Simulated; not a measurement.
Reactions of CH₇FO₃Si₂ (`CO[SiH2][Si](O)(O)F`).

Calculated with an electronic-structure code (gas phase, PBE0-D4/def2-TZVP geometries, no zero-point term in ΔE). CBS: MP2 limit from def2 TZ/QZ plus the TZ coupled-cluster correction, frozen cores. This one scheme is used for every species. DFT in def2-TZVPP. For Se outer-core shells are correlated without core-valence functions, which leaves a few kJ/mol of doubt a bond. Scalar relativity is left out up to krypton. One conformer a species, not always the lowest.

```
                                                                   reaction  PBE0-D4 (kcal/mol)  CCSD/CBS(def2) (kcal/mol)  B2PLYP (kcal/mol)  CCSD(T)/CBS(def2) (kcal/mol)
    `CO[SiH2][Si](O)(O)F` + `C[SiH2]F` → `CO[SiH2][SiH](O)F` + `C[SiH](O)F`                 2.3                        2.0                1.9                           2.0
       `CO[SiH2][Si](O)(O)F` + `C[SiH3]` → `CO[SiH2]C[SiH3]` + `O[SiH](O)F`                -4.3                       -7.0               -6.2                          -6.9
                   `CO[SiH2][Si](O)(O)F` + NH₃ → `CO[SiH2]N` + `O[SiH](O)F`               -16.8                      -20.7              -21.0                         -20.1
        `CO[SiH2][Si](O)(O)F` + `B[Se]C` → `CO[SiH2][Se]C` + `B[Si](O)(O)F`                11.6                        9.4               11.1                          10.2
                   `CO[SiH2][Si](O)(O)F` + H₂S → `CO[SiH2]S` + `O[SiH](O)F`               -17.4                      -19.5              -19.6                         -19.4
     `CO[SiH2][Si](O)(O)F` + `N[SiH2]F` → `CO[SiH2]N[SiH2]F` + `O[SiH](O)F`               -17.9                      -22.1              -21.5                         -21.7
`CO[SiH2][Si](O)(O)F` + `N[SiH](O)F` → `CO[SiH2][SiH](O)F` + `N[Si](O)(O)F`                 1.2                        1.0                1.4                           1.2
    `CO[SiH2][Si](O)(O)F` + `N[SiH2]F` → `O[Si](O)(F)N[SiH2]F` + `CO[SiH3]`               -19.6                      -23.4              -22.5                         -22.9
                     `CO[SiH2][Si](O)(O)F` + H₂ → `O[SiH](O)F` + `CO[SiH3]`                -6.2                       -9.9              -10.3                          -8.6
```

Largest T1 diagnostic: 0.013, for `B[Se]C`.

Wall-clock times of runs on species here (2 to 15 atoms): PBE0-D4/def2-TZVPP single point (21 runs), 0.05 to 12 s each on 2 to 4 threads, plus one NVIDIA H100 GPU for 6 of the runs; CCSD(T)/def2-TZVPP single point (21 runs), 0.1 s to 2.8 min each on 2 to 4 threads, plus one NVIDIA H100 GPU for 12 of the runs; PBE0-D4/def2-TZVP relaxation (21 runs), 0.15 s to 2.7 min each on 2 to 4 threads, plus one NVIDIA H100 GPU for 8 of the runs; PBE0-D4/def2-TZVP vibrational analysis (14 runs), 0.15 s to 3.3 min each on 2 to 4 threads, plus one NVIDIA H100 GPU for one of the runs. They ran on various AMD EPYC, Arm Neoverse and Intel Xeon processors (where recorded). Some hosts and some GPUs were shared, and the program was a development build.
